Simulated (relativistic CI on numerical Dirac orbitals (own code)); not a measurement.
## Level scheme of Xe IX

Method of calculation: Dirac-Coulomb-Breit CI, KLI orbitals optimised for each configuration, model QED (radiative potential, 1s self-energy scaled to tabulated hydrogen-like ionisation energies), valence Slater integrals scaled by 0.9, P86 correlation estimate, and configurations built on the next ion tied to the tabulated ionisation energy (semi-empirical) (own radial code, finite nucleus).

CI space (outside the closed core [Ar] 3d10): 4s²4p⁶4d¹⁰, 4s²4p⁶4d⁹5s, 4s²4p⁶4d⁹5p, 4s²4p⁶4d⁹5d, 4s²4p⁶4d⁹6s, 4s²4p⁶4d⁹4f, 4s²4p⁶4d⁹5f, 4s²4p⁶4d⁸4f², 4s²4p⁶4d⁸5s², 4s²4p⁶4d⁸5s5p, 4s²4p⁵4d¹⁰4f, 4s²4p⁶4d⁸4f5s, 4s²4p⁶4d⁸5p², 4s²4p⁶4d⁸4f5p, 4s²4p⁶4d⁹6p, 4s²4p⁶4d⁹6d, 4s4p⁶4d¹⁰4f, 4s²4p⁶4d⁹5g, 4s²4p⁵4d¹⁰5s, 4s²4p⁶4d⁹6f, 4s²4p⁵4d⁹5s², 4s²4p⁴4d¹⁰4f², 4s²4p⁵4d¹⁰5p, 4s²4p⁵4d⁹5s5p. Levels of other configurations are missing.

```
No.  Configuration  Term  J  E (cm⁻¹)    %  Landé g  Lifetime (s)         jj configuration (%)
  1     4s²4p⁶4d¹⁰    ¹S  0         0   98                                         closed (98)
  2    4s²4p⁶4d⁹5s    ³D  3    459935   99    1.333                            4d5/2^5 5s (99)
  3    4s²4p⁶4d⁹5s    ³D  2    463350   60    1.100      3.67e-06              4d5/2^5 5s (95)
  4    4s²4p⁶4d⁹5s    ³D  1    476290   99    0.498      1.88e-02      4d3/2^3 4d5/2^6 5s (99)
  5    4s²4p⁶4d⁹5s    ¹D  2    479666   60    1.065      2.13e-06      4d3/2^3 4d5/2^6 5s (95)
  6    4s²4p⁶4d⁹5p   ³P°  2    585573   78    1.412      4.04e-10           4d5/2^5 5p1/2 (90)
  7    4s²4p⁶4d⁹5p   ³F°  3    589358   54    1.086      3.95e-10           4d5/2^5 5p1/2 (98)
  8    4s²4p⁶4d⁹5p   ³F°  2    603211   87    0.739      3.75e-10   4d3/2^3 4d5/2^6 5p1/2 (88)
  9    4s²4p⁶4d⁹5p   ³P°  1    604234   80    1.300      3.18e-10   4d3/2^3 4d5/2^6 5p1/2 (46)
 10    4s²4p⁶4d⁹5p   ³F°  4    606513  100    1.250      2.51e-10          4d5/2^5 5p3/2 (100)
 11    4s²4p⁶4d⁹5p   ¹D°  2    612849   66    1.098      2.54e-10           4d5/2^5 5p3/2 (81)
 12    4s²4p⁶4d⁹5p   ¹P°  1    614823   85    0.952      1.17e-11   4d3/2^3 4d5/2^6 5p1/2 (50)
 13    4s²4p⁶4d⁹5p   ³D°  3    615435   72    1.240      2.27e-10           4d5/2^5 5p3/2 (97)
 14    4s²4p⁶4d⁹5p   ³P°  0    617058  100               2.75e-10  4d3/2^3 4d5/2^6 5p3/2 (100)
 15    4s²4p⁶4d⁹5p   ³F°  3    625666   46    1.089      2.50e-10   4d3/2^3 4d5/2^6 5p3/2 (97)
 16    4s²4p⁶4d⁹5p   ³D°  1    628045   68    0.744      5.22e-11   4d3/2^3 4d5/2^6 5p3/2 (85)
 17    4s²4p⁶4d⁹5p   ³D°  2    631091   58    1.081      2.28e-10   4d3/2^3 4d5/2^6 5p3/2 (96)
 18    4s²4p⁶4d⁹4f   ³P°  0    668047  100               3.86e-07          4d5/2^5 4f5/2 (100)
 19    4s²4p⁶4d⁹4f   ³P°  1    670648   98    1.480      3.48e-09           4d5/2^5 4f5/2 (64)
 20    4s²4p⁶4d⁹4f   ³P°  2    675872   92    1.470      3.70e-07           4d5/2^5 4f7/2 (51)
 21    4s²4p⁶4d⁹4f   ³H°  6    685316  100    1.166      3.35e-03          4d5/2^5 4f7/2 (100)
 22    4s²4p⁶4d⁹4f   ³H°  5    688812   81    1.029      1.24e-03           4d5/2^5 4f5/2 (89)
 23    4s²4p⁶4d⁹4f   ³F°  2    696508   38    0.916      4.08e-07           4d5/2^5 4f5/2 (77)
 24    4s²4p⁶4d⁹4f   ³H°  4    696634   85    0.834      2.96e-04   4d3/2^3 4d5/2^6 4f5/2 (51)
 25    4s²4p⁶4d⁹4f   ³D°  3    697001   51    1.205      4.84e-07           4d5/2^5 4f5/2 (61)
 26    4s²4p⁶4d⁹4f   ³F°  4    698932   89    1.226      5.46e-07           4d5/2^5 4f7/2 (85)
 27    4s²4p⁶4d⁹4f   ³D°  1    702948   98    0.519      4.91e-10   4d3/2^3 4d5/2^6 4f5/2 (44)
 28    4s²4p⁶4d⁹4f   ¹H°  5    703619   55    1.077      1.54e-03           4d5/2^5 4f7/2 (78)
 29    4s²4p⁶4d⁹4f   ³D°  2    705297   53    1.127      5.16e-07   4d3/2^3 4d5/2^6 4f7/2 (61)
 30    4s²4p⁶4d⁹4f   ³D°  3    706304   40    1.134      5.48e-07           4d5/2^5 4f7/2 (38)
 31    4s²4p⁶4d⁹4f   ¹G°  4    711179   48    0.988      1.88e-04           4d5/2^5 4f5/2 (46)
 32    4s²4p⁶4d⁹4f   ³F°  2    712535   62    0.819      4.71e-07   4d3/2^3 4d5/2^6 4f5/2 (90)
 33    4s²4p⁶4d⁹4f   ³G°  5    713446   61    1.126      1.19e-03   4d3/2^3 4d5/2^6 4f7/2 (69)
 34    4s²4p⁶4d⁹4f   ³G°  3    719704   72    0.848      1.16e-06   4d3/2^3 4d5/2^6 4f7/2 (50)
 35    4s²4p⁶4d⁹4f   ³G°  4    721966   50    1.050      1.76e-05   4d3/2^3 4d5/2^6 4f7/2 (92)
 36    4s²4p⁶4d⁹4f   ¹F°  3    730767   82    0.977      1.55e-07   4d3/2^3 4d5/2^6 4f5/2 (62)
 37    4s²4p⁶4d⁹5d    ³S  1    788432   80    1.892      5.59e-11           4d5/2^5 5d3/2 (65)
 38    4s²4p⁶4d⁹5d    ³G  4    796163   55    1.032      5.30e-11           4d5/2^5 5d3/2 (96)
 39    4s²4p⁶4d⁹5d    ³P  2    797639   57    1.339      5.26e-11           4d5/2^5 5d3/2 (82)
 40    4s²4p⁶4d⁹5d    ³G  5    798275  100    1.200      5.98e-11          4d5/2^5 5d5/2 (100)
 41    4s²4p⁶4d⁹5d    ¹P  1    798358   54    1.009      6.09e-11           4d5/2^5 5d5/2 (68)
 42    4s²4p⁶4d⁹5d    ³D  3    800399   52    1.179      5.37e-11           4d5/2^5 5d3/2 (83)
 43    4s²4p⁶4d⁹5d    ¹F  3    803174   40    1.075      5.93e-11           4d5/2^5 5d5/2 (82)
 44    4s²4p⁶4d⁹5d    ¹D  2    803798   45    1.099      5.95e-11           4d5/2^5 5d5/2 (80)
 45    4s²4p⁶4d⁹5d    ³F  4    804896   76    1.193      6.03e-11           4d5/2^5 5d5/2 (95)
 46    4s²4p⁶4d⁹5d    ³P  0    806313   98               5.37e-11           4d5/2^5 5d5/2 (52)
 47    4s²4p⁶4d⁹5d    ¹P  1    811153   42    1.247      5.73e-11   4d3/2^3 4d5/2^6 5d3/2 (55)
 48    4s²4p⁶4d⁹5d    ³G  3    812739   71    0.826      5.26e-11   4d3/2^3 4d5/2^6 5d3/2 (91)
 49    4s²4p⁶4d⁹5d    ³D  1    815155   65    0.851      5.65e-11   4d3/2^3 4d5/2^6 5d5/2 (56)
 50    4s²4p⁶4d⁹5d    ³G  4    816717   40    1.074      6.06e-11   4d3/2^3 4d5/2^6 5d5/2 (97)
 51    4s²4p⁶4d⁹5d    ¹D  2    818429   53    1.085      5.70e-11   4d3/2^3 4d5/2^6 5d3/2 (51)
 52    4s²4p⁶4d⁹5d    ³F  2    819370   73    0.809      5.63e-11   4d3/2^3 4d5/2^6 5d5/2 (51)
 53    4s²4p⁶4d⁹5d    ³F  3    821385   52    1.085      6.04e-11   4d3/2^3 4d5/2^6 5d5/2 (95)
 54    4s²4p⁶4d⁹4f   ¹P°  1    847949   85    1.000      8.43e-13           4d5/2^5 4f7/2 (45)
 55    4s²4p⁶4d⁹5d    ¹S  0    858677   94               3.48e-11   4d3/2^3 4d5/2^6 5d3/2 (50)
 56    4s²4p⁶4d⁹6s    ³D  3    907535  100    1.333      2.98e-11             4d5/2^5 6s (100)
 57    4s²4p⁶4d⁹6s    ¹D  2    908624   54    1.075      2.98e-11             4d5/2^5 6s (100)
 58    4s²4p⁶4d⁹6s    ³D  1    923959  100    0.497      2.99e-11     4d3/2^3 4d5/2^6 6s (100)
 59    4s²4p⁶4d⁹6s    ³D  2    924759   54    1.090      2.98e-11     4d3/2^3 4d5/2^6 6s (100)
 60    4s²4p⁶4d⁹6p   ³P°  2    959429   75    1.401      6.63e-11           4d5/2^5 6p1/2 (92)
 61    4s²4p⁶4d⁹6p   ³F°  3    960681   50    1.085      6.55e-11           4d5/2^5 6p1/2 (98)
 62    4s²4p⁶4d⁹6p   ³F°  4    967846  100    1.250      7.65e-11          4d5/2^5 6p3/2 (100)
 63    4s²4p⁶4d⁹6p   ³P°  1    968909   50    1.202      2.32e-11           4d5/2^5 6p3/2 (95)
 64    4s²4p⁶4d⁹6p   ¹D°  2    969699   45    1.089      7.51e-11           4d5/2^5 6p3/2 (89)
 65    4s²4p⁶4d⁹6p   ³D°  3    971308   77    1.258      7.61e-11           4d5/2^5 6p3/2 (98)
 66    4s²4p⁶4d⁹6p   ³F°  2    976789   74    0.750      6.66e-11   4d3/2^3 4d5/2^6 6p1/2 (95)
 67    4s²4p⁶4d⁹6p   ¹P°  1    978310   55    0.999      1.79e-11   4d3/2^3 4d5/2^6 6p1/2 (91)
 68    4s²4p⁶4d⁹6p   ³P°  0    982071  100               7.68e-11  4d3/2^3 4d5/2^6 6p3/2 (100)
 69    4s²4p⁶4d⁹6p   ³F°  3    985205   49    1.072      7.52e-11   4d3/2^3 4d5/2^6 6p3/2 (99)
 70  4s²4p⁶4d⁸5s²‡    ³F  4    985557   95    1.242      2.04e-08                 4d5/2^4 (89)
```

Energies count from the lowest computed level; ° marks odd parity; lifetimes are radiative, by E1, M1, E2 decay to levels of this space only; some are left blank where a channel outside the calculation adds to the decay or the decay crosses a small, uncertain gap. Filled j subshells are mostly left out of the jj labels. ‡ marks configurations that were not tied to measured data.

The mean weight of the leading LS term, summed over parents, in these 70 levels is 71 %, and that of the leading jj configuration (from the same eigenvectors) 81 %.

Configurations that consist of the next ion and one excited electron were tied to the tabulated ionisation energy; Rydberg ones are usually within 1,000 to 3,000 cm⁻¹ and the lowest ones within about 6,000 (9,000 in d shells), while levels on excited terms of the next ion carry the error of that term, and the other configurations can be misplaced by 10,000 cm⁻¹ or more. Rates follow the energies as ν³ (E1, M1) or ν⁵ (E2), so rates, branching and lifetimes can be off by large factors. Levels and lines within the n = 5 or 6 shells can be off by up to 10 % or somewhat more, and those that change n by about 2 %, since core polarisation is missing.

LS names give the leading component of a level, which can be under half, so a name can repeat, a term be missing and a line seem to break the LS rules.

Run time: the calculation behind this took 5.1 s of wall time on one thread (processor not recorded).
